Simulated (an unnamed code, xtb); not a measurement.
**C5H9AlO: which of two structures lies lower**

We compare a, a singlet given by its coordinates, with b, a singlet given by its coordinates. Both are isolated molecules in the gas phase, relaxed with r2SCAN-D4/def2-SVP.

a (Å):

```xyz
16

C     1.8414    1.7330   -2.0232
C     1.6175    0.7605   -1.1166
C     1.4312   -0.2362    2.2005
C     4.0743    3.8219    0.2167
C     2.9934    3.7218    1.0065
Al    1.8284    1.0426    0.7941
O     2.3580    2.5904    1.3337
H     1.6973    1.5811   -3.1026
H     2.1854    2.7340   -1.7294
H     1.2796   -0.2084   -1.5191
H     2.3435   -0.5070    2.7605
H     0.7334    0.1898    2.9419
H     0.9874   -1.1715    1.8223
H     4.5293    2.9424   -0.2505
H     4.5249    4.7996    0.0360
H     2.5592    4.6163    1.4789
```

Close contacts (Å): C1–C2 1.35, C2–Al6 1.94, C3–Al6 1.94, C4–C5 1.34, C5–O7 1.34, Al6–O7 1.72, C1–H8 1.10, C1–H9 1.10, C2–H10 1.10, C3–H11 1.10, C3–H12 1.10, C3–H13 1.10, C4–H14 1.09, C4–H15 1.09, C5–H16 1.10.

b (Å):

```
atom    x (Å)    y (Å)    z (Å)
   C  -0.2692   0.6034   2.2979
   C   0.5266   0.4159   1.1621
   C   0.3327   1.0361  -0.0989
   C   1.0898   0.5809  -1.2654
   C  -1.6250  -1.9668   0.1421
  Al  -1.4869  -0.0682   0.5663
   O   1.1240   1.1370  -2.3424
   H  -0.0875  -0.0027   3.1889
   H  -0.7978   1.5524   2.4477
   H   1.1681  -0.4808   1.1478
   H  -0.1322   2.0289  -0.1700
   H   1.6581  -0.3796  -1.0859
   H  -2.6114   1.0384   0.4907
   H  -1.9251  -2.1186  -0.9090
   H  -2.3925  -2.4617   0.7618
   H  -0.6810  -2.5159   0.2929
```

Close contacts (Å): C1–C2 1.40, C1–Al6 2.22, C2–C3 1.42, C2–Al6 2.15, C3–C4 1.46, C3–Al6 2.23, C4–O7 1.21, C5–Al6 1.95, C1–H8 1.09, C1–H9 1.10, C2–H10 1.10, C3–H11 1.10, C4–H12 1.13, C5–H14 1.10, C5–H15 1.10, C5–H16 1.10, Al6–H13 1.58.

Task: Which of the two would you expect CCSD(T)/def2-SVP + ΔMP2/def2-TZVPP electronic energies to favour?

Result: Structure a; the calculation gives E(b) − E(a) = +107.0 kJ/mol.

How the difference moves with the method:

| level | geometry | E(b) − E(a) (kJ/mol) | departure from the last row (kJ/mol) | job, with rough time for the two |
| --- | --- | --- | --- | --- |
| r2SCAN-D4/def2-SVP | r2SCAN-D4/def2-SVP | +69.9 | −37.2 | optimisation, 2.9 min |
| HF/def2-SVP | r2SCAN-D4/def2-SVP | +137.8 | +30.8 | part of the CCSD(T) run |
| MP2/def2-SVP | r2SCAN-D4/def2-SVP | +85.0 | −22.1 | part of the CCSD(T) run |
| CCSD(T)/def2-SVP | r2SCAN-D4/def2-SVP | +98.4 | −8.7 | single point |
| CCSD(T)/def2-SVP + ΔMP2/def2-TZVPP | r2SCAN-D4/def2-SVP | +107.0 |  | single point, 4.3 min |

The levels shown agree on the order. The largest departure from CCSD(T)/def2-SVP + ΔMP2/def2-TZVPP is that of r2SCAN-D4/def2-SVP, 37.2 kJ/mol. No reliable frequencies are at hand for a or b, so they aren't confirmed as minima. Levels run at GFN2-xTB geometries aren't shown. The last row adds to CCSD(T) the change of the MP2 difference between the two basis sets, here +8.7 kJ/mol.

The correlated steps freeze 11 core orbitals. Codes used: unnamed code, xtb 6.7.1; the last row on 2 threads of Intel(R) Xeon(R) Processor @ 2.50GHz (Skylake/Cascade Lake) on a shared host.

Wall time of the runs with 16 atoms in the input: unnamed code (9 runs), 1.6 s to 5.6 min each. They ran on 2 threads of Intel Xeon at 2.5 GHz (Skylake/Cascade Lake). The machines were shared with other jobs. The unnamed code was a development build.
